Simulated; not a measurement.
The same ligand exchange along the group Al, Ga, In.

Isolated molecules relaxed with PBE0-D4/def2-TZVP; ΔE leaves out vibrations. CBS: MP2 limit from def2 TZ/QZ plus the TZ coupled-cluster correction, frozen cores. This one scheme is used for every species. DFT in def2-TZVPP. Elements past krypton have def2 core potentials. For Ga, I, In outer-core shells are correlated without core-valence functions, which leaves a few kJ/mol of doubt a bond. Scalar relativity is left out up to krypton.

```tsv
reaction	LDA (SPW92) (kcal/mol)	B2PLYP (kcal/mol)	CCSD(T)/CBS(def2) (kcal/mol)
`[CH3][Al]([Cl])[I]` + HCl → `[Cl][Al]([Cl])[I]` + CH₄	-33.3	-36.8	-36.3
`[CH3][Ga]([Cl])[I]` + HCl → `[Cl][Ga]([Cl])[I]` + CH₄	-24.2	-27.4	-25.6
`[CH3][In]([Cl])[I]` + HCl → `[Cl][In]([Cl])[I]` + CH₄	-25.0	-28.4	-27.6
```

Largest T1 diagnostic: 0.011, for `[Cl][In]([Cl])[I]`.

Wall-clock times of runs on species here: PBE0-D4/def2-TZVP vibrational analysis (8 runs), 1.5 s to 4.1 min each. They ran on 2 to 4 threads of Arm Neoverse V1 or Intel Xeon 6975P-C (where recorded). Some shared hosts; development build.
